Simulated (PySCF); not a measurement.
Work out the structure from these simulated measurements.

Formula: C7H10.

- 13C NMR: chemical shifts (computed TMS as zero) by class: 147.3 (2 C), 46.4 (1 C), 37.1 (2 C), 23.9 (2 C) ppm [GIAO HF/pcSseg-1]
- Polarisability: 74.4 au [CAM-B3LYP/def2-SVPD]
- UV, first state: lowest singlet excitation: 6.57 eV (189 nm, f = 0.129) [TDDFT CAM-B3LYP/def2-SVPD]
- XPS: C1s 289.8 (×2), C1s 290.3, C1s 290.3 (×2), C1s 290.4 (×2) eV [ΔSCF SCAN, pcX-2 on the ionised atom, pcseg-1 elsewhere, spin-free X2C]
- Triplet: lowest triplet excitation (Tamm–Dancoff): 4.05 eV [TDA CAM-B3LYP/def2-SVPD]
- Rotational structure: rotational constants A, B, C: 3.957, 3.452, 3.032 GHz [PBE0-D3(BJ)/def2-SVP]

Gas-phase values; electronic properties from PySCF, density fitting. Levels stand in brackets. Geometry: PBE0-D3(BJ)/def2-SVP; no solvent, vibrations or thermal averaging. NMR values are class means; diastereotopic atoms form classes of their own.

Problem. Give a SMILES that accounts for the data.

Solution. Numbering: `[CH:1]1=[CH:2][C@H:3]2[CH2:4][CH2:5][C@@H:6]1[CH2:7]2`. Its formula, C7H10, gives 3 degrees of unsaturation: 2 rings and 1 π bond in the structure found. 7 carbons fall into 4 classes; from least to most shielded: alkene CH carbon [C1/C2] (147.3 ppm, 2 C), ring CH2 carbon [C7] (46.4 ppm), sp3 carbon at a ring junction [C3/C6] (37.1 ppm, 2 C), ring CH2 carbon [C4/C5] (23.9 ppm, 2 C). The core levels belong to: C1s 289.8 eV, alkene CH carbon [C1/C2]; C1s 290.3 eV, ring CH2 carbon [C7]; C1s 290.3 eV, ring CH2 carbon [C4/C5]; C1s 290.4 eV, sp3 carbon at a ring junction [C3/C6]. The optimised geometry has point group Cs and is an asymmetric top. Structure: `C1=C[C@H]2CC[C@@H]1C2`. Computed isomers that give other values at the same levels: `C#CC1CCCC1` (13C chemical shifts (computed TMS as zero) by class: 90.8 (1 C), 77.7 (1 C), 33.0 (2 C), 26.4 (2 C), 22.0 (1 C) ppm); `C=CC(C=C)C=C` (core binding energies: C1s 290.1 (×3), C1s 290.4 (×3), C1s 290.9 eV); `C=CC(=C)/C=C\C` (rotational constant A: 3.227 GHz; this holds for the one conformer computed). The assignments are read from this structure; whether some other isomer fits the data as well wasn't checked.

Time and hardware: 7 timed runs behind this (inputs of 17 atoms) needed 10 to 91 s of wall time each (median 53 s), on one thread (processor not recorded). Of these: HF/pcSseg-1 NMR shielding (2 runs), 10 to 13 s each; PBE0-D3(BJ)/def2-SVP geometry optimisation (2 runs), 37 to 83 s each; TDDFT CAM-B3LYP/def2-SVPD, 91 s. This isn't a like-for-like benchmark.
